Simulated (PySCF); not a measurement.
Molecule: `InChI=1S/C3H9As.Al.3H/c1-3(2)4;;;;/h3H,4H2,1-2H3;;;;`.

Mapped SMILES: `[CH3:1][CH:2]([CH3:3])[AsH2+:4][AlH3-:5]` (H(Xn): hydrogen on atom n).

Geometry PBE0-D3(BJ)/def2-SVP throughout; GIAO in PySCF, gas phase, one conformer, non-relativistic; equivalent atoms averaged; functional PBE0.

Problem. How do the absolute shieldings σ depend on the basis set? (ppm; last column core-seconds on shared hosts with different chips, so compare them loosely)

Solution. 
```tsv
basis set	functions	C1/C3	C2	As4	Al5	H(As4)	H(C2)	H(Al5)	H(C1)/H(C3)	core-s
STO-3G	54	210.7	214.0	2392.5	462.5	30.96	31.37	31.49	31.60	4.3
pcSseg-0	89	167.6	169.8	1679.9	436.9	28.92	31.17	28.22	31.42	8.5
6-31G	91	175.3	174.2	1774.4	504.3	28.94	30.49	28.31	31.05	8.4
6-31G*	116	171.0	168.1	1657.6	498.0	28.06	29.79	27.71	30.57	12
cc-pVDZ	147	172.4	167.5	1680.9	507.3	27.49	29.30	27.32	29.99	15
def2-SVP	152	170.8	168.8	1654.8	484.1	27.46	29.46	27.34	30.12	15
pcSseg-1	176	159.7	156.9	1497.3	455.3	27.43	29.35	27.36	29.91	23
aug-cc-pVDZ	240	171.7	165.1	1660.3	511.0	27.40	29.20	27.28	29.98	39
def2-TZVP	250	161.9	157.4	1528.5	454.3	27.44	29.36	27.34	30.14	32
```

Problem. Which nucleus moves most, in ppm?

Solution. As4 (arsenic bonded to C, Al, 2 H): from 1497.3 ppm with pcSseg-1 to 2392.5 ppm with STO-3G. The smallest spread is 1.69 ppm, at H(C1)/H(C3). Proton shifts span only some 12 ppm, so a few tenths of a ppm matter as much there as several ppm in carbon.

Problem. Taking the largest basis, def2-TZVP (250 functions), as the yardstick, rank the others by their worst heavy-atom deviation.

Solution. pcSseg-1 31.2 ppm (176 functions), def2-SVP 126.3 ppm (152 functions), 6-31G* 129.1 ppm (116 functions), aug-cc-pVDZ 131.8 ppm (240 functions), pcSseg-0 151.4 ppm (89 functions), cc-pVDZ 152.3 ppm (147 functions), 6-31G 245.9 ppm (91 functions), STO-3G 864.0 ppm (54 functions).

Relativistic effects, spin–orbit coupling among them, are left out; they matter for As and for the light atoms bonded to it.

A small basis that lands close on one nucleus may do so by chance; judge by the trend and by all nuclei.
